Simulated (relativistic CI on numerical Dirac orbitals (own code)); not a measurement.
# Bh49+: computed level list

Method of calculation: Dirac-Coulomb-Breit CI, separate exchange-only KLI orbitals for each configuration, model QED (radiative potential, 1s self-energy scaled to tabulated hydrogen-like ionisation energies), unscaled Slater integrals (own radial code, finite nucleus).

Configurations in the expansion (outside the closed core [Ar] 3d10): 4s2 4p6 4d10 4f12, 4s2 4p6 4d9 4f13, 4s2 4p6 4d10 4f11 5s, 4s2 4p6 4d8 4f14, 4s2 4p6 4d10 4f10 5s2, 4s2 4p6 4d10 4f11 5p, 4s2 4p5 4d10 4f13, 4s2 4p6 4d10 4f10 5s 5p, 4s2 4p6 4d9 4f12 5s, 4s2 4p6 4d10 4f11 5d, 4s2 4p6 4d9 4f11 5s2, 4s2 4p6 4d10 4f10 5p2, 4s2 4p4 4d10 4f14, 4s2 4p6 4d10 4f10 5s 5d, 4s 4p6 4d10 4f13, 4s2 4p6 4d8 4f13 5s, 4s2 4p6 4d10 4f11 5f, 4s2 4p6 4d9 4f12 5p, 4s2 4p5 4d9 4f14, 4s2 4p6 4d10 4f11 6s, 4s2 4p6 4d10 4f11 5g, 4s2 4p6 4d10 4f11 6p, 4s2 4p6 4d8 4f13 5d, 4s2 4p5 4d10 4f12 5s, 4p6 4d10 4f14, 4s2 4p6 4d10 4f11 6d, 4s 4p6 4d9 4f14, 4s2 4p6 4d10 4f11 7s, 4s2 4p4 4d10 4f13 5s, 4s 4p5 4d10 4f14, 4s 4p6 4d10 4f12 5s, 4s 4p5 4d10 4f13 5s, 4p6 4d10 4f13 5s, 4s 4p6 4d10 4f12 6s, 4p6 4d10 4f13 5p. Levels of other configurations are missing.

| No. | Configuration | Term | J | E (eV) | % | Next component (%) | jj configuration (%) |
| --- | --- | --- | --- | --- | --- | --- | --- |
| 41 | 4s2 4p6 4d10 4f11 5s | 1D° | 2 | 430.633 | 38 | 21 3D° | 4f5/2^5 4f7/2^6 5s (97) |
| 42 | 4s2 4p6 4d10 4f11 5s | 3P° | 0 | 430.785 | 76 | 23 5D° | 4f5/2^5 4f7/2^6 5s (99) |
| 43 | 4s2 4p6 4d10 4f11 5s | 3P° | 1 | 431.709 | 47 | 26 1P° | 4f5/2^5 4f7/2^6 5s (99) |
| 44 | 4s2 4p6 4d10 4f11 5s | 3I° | 7 | 432.254 | 70 | 17 1K° | 4f5/2^5 4f7/2^6 5s (99) |
| 45 | 4s2 4p6 4d10 4f11 5s | 3I° | 6 | 432.290 | 56 | 22 3K° | 4f5/2^5 4f7/2^6 5s (98) |
| 46 | 4s2 4p6 4d10 4f11 5s | 1I° | 6 | 433.579 | 49 | 30 3H° | 4f5/2^5 4f7/2^6 5s (98) |
| 47 | 4s2 4p6 4d10 4f11 5s | 3I° | 5 | 433.597 | 47 | 22 3H° | 4f5/2^5 4f7/2^6 5s (98) |
| 48 | 4s2 4p6 4d10 4f11 5s | 3L° | 9 | 433.890 | 100 |  | 4f5/2^5 4f7/2^6 5s (100) |
| 49 | 4s2 4p6 4d10 4f11 5s | 5D° | 2 | 434.210 | 36 | 22 3F° | 4f5/2^5 4f7/2^6 5s (98) |
| 50 | 4s2 4p6 4d10 4f11 5s | 5D° | 4 | 434.309 | 62 | 16 3G° | 4f5/2^5 4f7/2^6 5s (97) |
| 51 | 4s2 4p6 4d10 4f11 5s | 3D° | 1 | 434.664 | 62 | 15 5D° | 4f5/2^5 4f7/2^6 5s (97) |
| 52 | 4s2 4p6 4d10 4f11 5s | 1L° | 8 | 434.987 | 52 | 47 3L° | 4f5/2^5 4f7/2^6 5s (100) |
| 53 | 4s2 4p6 4d10 4f11 5s | 3D° | 2 | 435.305 | 35 | 21 5G° | 4f5/2^5 4f7/2^6 5s (97) |
| 54 | 4s2 4p6 4d10 4f11 5s | 3F° | 3 | 435.588 | 20 | 19 3G° | 4f5/2^5 4f7/2^6 5s (98) |
| 55 | 4s2 4p6 4d10 4f11 5s | 3D° | 3 | 436.666 | 55 | 12 3G° | 4f5/2^5 4f7/2^6 5s (94) |
| 56 | 4s2 4p6 4d10 4f11 5s | 3H° | 4 | 440.447 | 59 | 22 3G° | 4f5/2^5 4f7/2^6 5s (95) |
| 57 | 4s2 4p6 4d10 4f11 5s | 3G° | 5 | 440.668 | 35 | 31 3H° | 4f5/2^5 4f7/2^6 5s (96) |
| 58 | 4s2 4p6 4d10 4f11 5s | 3G° | 3 | 446.153 | 79 | 9 3F° | 4f5/2^5 4f7/2^6 5s (92) |
| 59 | 4s2 4p6 4d10 4f11 5s | 3G° | 4 | 446.592 | 43 | 36 1G° | 4f5/2^5 4f7/2^6 5s (91) |
| 60 | 4s2 4p6 4d10 4f11 5s | 5I° | 5 | 449.274 | 55 | 13 1H° | 4f5/2^4 4f7/2^7 5s (97) |
| 61 | 4s2 4p6 4d10 4f11 5s | 5I° | 6 | 449.420 | 37 | 34 3I° | 4f5/2^4 4f7/2^7 5s (98) |
| 62 | 4s2 4p6 4d10 4f11 5s | 5I° | 4 | 452.653 | 41 | 26 3G° | 4f5/2^4 4f7/2^7 5s (95) |
| 63 | 4s2 4p6 4d10 4f11 5s | 3I° | 5 | 453.280 | 39 | 33 3G° | 4f5/2^4 4f7/2^7 5s (98) |
| 64 | 4s2 4p6 4d10 4f11 5s | 5F° | 3 | 456.501 | 31 | 24 3D° | 4f5/2^4 4f7/2^7 5s (94) |
| 65 | 4s2 4p6 4d10 4f11 5s | 5F° | 2 | 456.551 | 40 | 17 3D° | 4f5/2^4 4f7/2^7 5s (96) |
| 66 | 4s2 4p6 4d10 4f11 5s | 3F° | 2 | 457.185 | 87 | 7 5G° | 4f5/2^5 4f7/2^6 5s (91) |
| 67 | 4s2 4p6 4d10 4f11 5s | 5F° | 1 | 457.821 | 35 | 21 3S° | 4f5/2^4 4f7/2^7 5s (98) |
| 68 | 4s2 4p6 4d10 4f11 5s | 3F° | 3 | 457.884 | 38 | 28 1F° | 4f5/2^5 4f7/2^6 5s (64) |
| 69 | 4s2 4p6 4d10 4f11 5s | 3F° | 2 | 458.113 | 34 | 22 3P° | 4f5/2^4 4f7/2^7 5s (98) |
| 70 | 4s2 4p6 4d10 4f11 5s | 3K° | 6 | 458.282 | 59 | 22 3I° | 4f5/2^4 4f7/2^7 5s (97) |
| 71 | 4s2 4p6 4d10 4f11 5s | 3G° | 4 | 458.303 | 40 | 29 1G° | 4f5/2^4 4f7/2^7 5s (95) |
| 72 | 4s2 4p6 4d10 4f11 5s | 3K° | 7 | 458.388 | 37 | 30 3I° | 4f5/2^4 4f7/2^7 5s (98) |
| 73 | 4s2 4p6 4d10 4f11 5s | 3G° | 3 | 458.700 | 41 | 35 3F° | 4f5/2^4 4f7/2^7 5s (70) |
| 74 | 4s2 4p6 4d10 4f11 5s | 3L° | 7 | 462.161 | 73 | 18 1K° | 4f5/2^4 4f7/2^7 5s (99) |
| 75 | 4s2 4p6 4d10 4f11 5s | 1L° | 8 | 462.591 | 39 | 38 3L° | 4f5/2^4 4f7/2^7 5s (98) |
| 76 | 4s2 4p6 4d10 4f11 5s | 5D° | 0 | 462.914 | 76 | 23 3P° | 4f5/2^4 4f7/2^7 5s (99) |
| 77 | 4s2 4p6 4d10 4f11 5s | 5D° | 2 | 463.116 | 35 | 33 3D° | 4f5/2^4 4f7/2^7 5s (98) |
| 78 | 4s2 4p6 4d10 4f11 5s | 3F° | 4 | 463.162 | 47 | 19 5G° | 4f5/2^4 4f7/2^7 5s (97) |
| 79 | 4s2 4p6 4d10 4f11 5s | 5D° | 1 | 463.250 | 35 | 33 3D° | 4f5/2^4 4f7/2^7 5s (99) |
| 80 | 4s2 4p6 4d10 4f11 5s | 3D° | 3 | 463.634 | 31 | 21 5G° | 4f5/2^4 4f7/2^7 5s (94) |
| 81 | 4s2 4p6 4d10 4f11 5s | 3G° | 3 | 464.493 | 32 | 20 5D° | 4f5/2^4 4f7/2^7 5s (98) |
| 82 | 4s2 4p6 4d10 4f11 5s | 3H° | 6 | 464.917 | 47 | 26 1I° | 4f5/2^4 4f7/2^7 5s (99) |
| 83 | 4s2 4p6 4d10 4f11 5s | 3D° | 2 | 465.067 | 42 | 28 1D° | 4f5/2^4 4f7/2^7 5s (95) |
| 84 | 4s2 4p6 4d10 4f11 5s | 3I° | 5 | 465.178 | 43 | 26 1H° | 4f5/2^4 4f7/2^7 5s (99) |
| 85 | 4s2 4p6 4d10 4f11 5s | 3D° | 1 | 465.338 | 66 | 17 3P° | 4f5/2^4 4f7/2^7 5s (98) |

Energies count from the lowest computed level; ° marks odd parity. Filled j subshells are mostly left out of the jj labels.

The mean weight of the leading LS term, summed over parents, in these 45 levels is 49 %, and that of the leading jj configuration (from the same eigenvectors) 96 %, so jj coupling describes them better and the LS labels are nominal.

At this charge energies of transitions that change n are usually good to better than 1 %, and those within a shell (Δn = 0) to a few per cent.

LS names give the leading component of a level, which can be under half, so a name can repeat, a term be missing and a line seem to break the LS rules.

Timing: the calculation behind this needed 23 s (wall time) on one thread (processor not recorded).
